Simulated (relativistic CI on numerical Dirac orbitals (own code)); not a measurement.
# Level scheme of Ts LXXXVIII

These numbers are calculated, not measured: Dirac-Coulomb-Breit CI, separate exchange-only KLI orbitals for each configuration, model QED (radiative potential, 1s self-energy scaled to tabulated hydrogen-like ionisation energies up to Z = 110 and extrapolated), unscaled Slater integrals (own radial code, finite nucleus).

Configurations in the expansion (outside the closed core [Ar]): 3d10 4s2, 3d10 4s 4p, 3d10 4p2, 3d10 4s 4d, 3d10 4s 4f, 3d10 4d2, 3d10 4f2, 3d10 4p 4d, 3d10 4p 4f, 3d10 4d 4f, 3d10 4s 5s, 3d10 4s 5p, 3d10 4s 5d, 3d10 4s 5f, 3d10 4s 5g, 3d9 4s2 4p, 3d10 4s 6s, 3d10 4s 6p, 3d10 4s 6d, 3d10 4s 6f, 3d9 4s2 4d, 3d10 4s 7s, 3d9 4s2 4f, 3d9 4s2 5s, 3d9 4s2 5p, 3d9 4s2 5d. Double excitations out of closed p, d and f shells are left out; levels of such configurations are missing from the list, as are those of other unlisted configurations, and high levels can miss mixing partners. These lack a partner that the ground configuration has and come out too high: 3d9 4s2 4p, 3d9 4s2 4d, 3d9 4s2 4f, 3d9 4s2 5s, 3d9 4s2 5p.

```tsv
No.	Configuration	Term	J	E (Ry)	%	Next component (%)	jj configuration (%)
1	3d10 4s2	1S	0	0.000	100		closed (100)
2	3d10 4s 4p	3P°	0	14.303	100		4s 4p1/2 (100)
3	3d10 4s 4p	3P°	1	15.537	68	32 1P°	4s 4p1/2 (100)
4	3d10 4p2	3P	0	32.575	67	33 1S	4p1/2^2 (100)
5	3d10 4s 4p	3P°	2	107.913	100		4s 4p3/2 (100)
6	3d10 4s 4p	1P°	1	110.091	68	32 3P°	4s 4p3/2 (100)
7	3d10 4p2	3P	1	124.978	100		4p1/2 4p3/2 (100)
8	3d10 4p2	1D	2	125.146	64	32 3P	4p1/2 4p3/2 (96)
9	3d10 4s 4d	3D	1	131.506	100		4s 4d3/2 (100)
10	3d10 4s 4d	3D	2	132.305	64	32 1D	4s 4d3/2 (96)
11	3d10 4p 4d	3F°	2	146.586	75	20 1D°	4p1/2 4d3/2 (100)
12	3d10 4s 4d	3D	3	147.355	100		4s 4d5/2 (100)
13	3d10 4s 4d	1D	2	148.502	65	35 3D	4s 4d5/2 (99)
14	3d10 4p 4d	3D°	1	149.133	51	32 1P°	4p1/2 4d3/2 (100)
15	3d10 4p 4d	3P°	2	163.851	48	35 3D°	4p1/2 4d5/2 (100)
16	3d10 4p 4d	3F°	3	163.977	46	31 1F°	4p1/2 4d5/2 (98)
17	3d10 4s 4f	3F°	2	170.761	100		4s 4f5/2 (100)
18	3d10 4s 4f	3F°	3	171.052	66	34 1F°	4s 4f5/2 (99)
19	3d10 4s 4f	3F°	4	175.851	100		4s 4f7/2 (100)
20	3d10 4s 4f	1F°	3	176.591	65	34 3F°	4s 4f7/2 (98)
21	3d10 4p 4f	3G	3	186.483	73	19 1F	4p1/2 4f5/2 (100)
22	3d10 4p 4f	3F	2	187.515	45	33 1D	4p1/2 4f5/2 (100)
23	3d10 4p 4f	3D	3	192.160	54	30 3F	4p1/2 4f7/2 (100)
24	3d10 4p 4f	3G	4	192.340	42	33 1G	4p1/2 4f7/2 (100)
25	3d10 4p2	3P	2	218.706	66	34 1D	4p3/2^2 (100)
26	3d10 4p2	1S	0	219.942	67	33 3P	4p3/2^2 (100)
27	3d10 4p 4d	3D°	2	241.116	53	22 1D°	4p3/2 4d3/2 (100)
28	3d10 4p 4d	3P°	0	241.575	100		4p3/2 4d3/2 (100)
29	3d10 4p 4d	3P°	1	241.744	56	39 3D°	4p3/2 4d3/2 (100)
30	3d10 4p 4d	3F°	3	241.785	52	38 1F°	4p3/2 4d3/2 (100)
31	3d10 4p 4d	3F°	4	255.975	100		4p3/2 4d5/2 (100)
32	3d10 4p 4d	1D°	2	256.841	44	43 3P°	4p3/2 4d5/2 (100)
33	3d10 4p 4d	3D°	3	258.279	68	31 1F°	4p3/2 4d5/2 (100)
34	3d10 4p 4d	1P°	1	258.828	62	27 3P°	4p3/2 4d5/2 (100)
35	3d10 4d2	3F	2	264.075	69	27 1D	4d3/2^2 (100)
36	3d10 4d2	3P	0	265.468	63	37 1S	4d3/2^2 (100)
37	3d10 4s 5s	3S	1	272.769	100		4s 5s (100)
38	3d10 4s 5s	1S	0	273.888	100		4s 5s (100)
39	3d10 4d2	1G	4	279.041	42	25 3d10 4p 4f 3G	4d3/2 4d5/2 (52)
40	3d10 4d2	3F	3	279.071	56	22 3d10 4p 4f 3F	4d3/2 4d5/2 (56)
41	3d10 4d2	3P	2	279.754	27	23 3d10 4p 4f 3F	4d3/2 4d5/2 (57)
42	3d10 4d2	3F	3	280.514	43	25 3d10 4p 4f 3F	4p3/2 4f5/2 (56)
43	3d10 4d2	3P	1	280.562	99	1 3d10 4p 4f 3D	4d3/2 4d5/2 (99)
44	3d10 4p 4f	3D	1	280.825	99	1 3d10 4d2 3P	4p3/2 4f5/2 (99)
45	3d10 4p 4f	3D	2	280.910	28	27 3F	4p3/2 4f5/2 (57)
```

Energies count from the lowest computed level; ° marks odd parity. Filled j subshells are mostly left out of the jj labels.

The mean weight of the leading LS term, summed over parents, in these 45 levels is 70 %, and that of the leading jj configuration (from the same eigenvectors) 95 %, so jj coupling describes them better and the LS labels are nominal.

At this charge energies of transitions that change n are usually good to better than 1 %, and those within a shell (Δn = 0) to a few per cent.

LS names give the leading component of a level, which can be under half, so a name can repeat, a term be missing and a line seem to break the LS rules.

Timing: the run behind this took 2.4 s (wall time) on one thread of Arm Neoverse V1. The host was shared with other jobs.
